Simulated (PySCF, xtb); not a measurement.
Al(Cl)2(OH)(NH3) (AlCl₂H₄NO), SMILES N.[OH][Al]([Cl])[Cl] (of its parts, which are bonded in the computed structure), neutral, multiplicity 1. One conformer was computed; it need not be the lowest.

Harmonic wavenumbers (cm⁻¹) from GFN2-xTB (xtb 6.7.1) at its own minimum, in rising order: 104, 105, 108, 140, 163, 206, 279, 335, 395, 417, 422, 457, 576, 864, 1206, 1480, 1481, 3402, 3411, 3412, 3825.

What does r2SCAN-D4/def2-SVP in PySCF give at its own minimum? (The exact figures need the calculation; the answer reports its results.)

123, 129, 135, 167, 193, 235, 259, 415, 503, 532, 605, 658, 682, 859, 1209, 1615, 1618, 3448, 3578, 3588, 3948. Paired by order, the mean absolute difference is 84 cm⁻¹ and the zero-point energies are 32.6 and 35.0 kcal/mol.
